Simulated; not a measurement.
Spin states of [H2Sb]+, started from a rough xTB geometry. Each multiplicity (1, 3) was relaxed separately, from its own r2SCANh/def2-TZVP with def2 ECPs geometry; that of the singlet:

```xyz
3

Sb     0.0192     0.8041     0.0231
H     -1.2132    -0.3733    -0.0145
H      1.1941    -0.4307    -0.0088
```

Charge 1. Energies are electronic, without zero-point terms. Only these multiplicities were tried. The multiplicity alone is fixed; the spatial state is the one that the search reached.

Q: Give the order of the spin states from frozen-core CCSD(T)/def2-TZVP with def2 ECPs (restricted for the singlet, unrestricted otherwise).

A: Singlet < triplet. The singlet lies lowest; the triplet follows 26.5 kcal/mol above it.

```
state    ΔE (kcal/mol)  <S²> of the reference  point group     bonding  Hessian
-------  -------------  ---------------------  -----------  ----------  -------
singlet            0.0                   0.00          C2v  same bonds  minimum
triplet           26.5                   2.01          C2v  same bonds  minimum
```

- singlet: Bonds (Å): Sb1–H2 1.701, Sb1–H3 1.701; angles (°): H2–Sb1–H3 90.7.
- triplet: Distances (Å): Sb1–H2 1.681, Sb1–H3 1.681; angles (°): H2–Sb1–H3 120.6.

Frozen orbitals beyond the core potentials: 4. Spin–orbit coupling is left out, which matters for heavy atoms.
singlet: The log notes that the restricted HF determinant, a minimum among restricted ones, is lowered by spin polarisation, as is common in HF with low-lying triplets, stretched bonds or diradicals.
